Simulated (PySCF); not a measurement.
Bond length, frequency and bond energy of PaC by level of theory

State: quartet, about 1.6 electrons in the 5f shell (Mulliken), real f orbitals that mix terms. Set-up: Pa ANO-RCC-VDZP, C ANO-RCC-VDZP; spin-free X2C with a Gaussian nucleus (PySCF 2.14). De refers to Pa (5f2 6d1 7s2) + C in their high-spin ground configurations, without counterpoise correction. The functionals are run spin-unrestricted. A positive dipole means Pa(−)C(+). Levels whose curve was spin-contaminated or gave no clean fit are not listed.

```csv
Level,Re (Å),ωe (cm⁻¹),De (eV),μ (D),"CPU s a point (SCF and correlation, without the integrals)"
ROHF,1.888,956,n/a,-4.83,2.4
ROHF-MP2,1.895,936,n/a,n/a,4.2
ROHF-SCS-MP2,1.899,928,n/a,n/a,n/a
PBE,1.889,923,6.07,-4.33,15
PBE0,1.875,947,5.61,-4.33,36
M06-2X,1.877,973,5.29,-3.92,17
```

(1) What does second-order correlation do here, going from ROHF to ROHF-MP2?

Correlated steps freeze 35 core orbitals. Spin–orbit coupling is left out, which matters for elements this heavy, above all for dissociation energies. With d or f electrons several states lie close, and the lowest PBE0 determinant need not be the measured ground state.

The whole job (state search and all levels along the bond) took about 39 min on 2 threads of Arm Neoverse N1 (shared host), peak memory 1.9 GiB.

Results:

(1) ROHF-MP2 less ROHF: +0.7 pm in Re, -2.1 % in ωe. Correlation nearly always deepens the well. The bond lengthens, as in strong covalent bonds, where excitations into antibonding orbitals dominate.
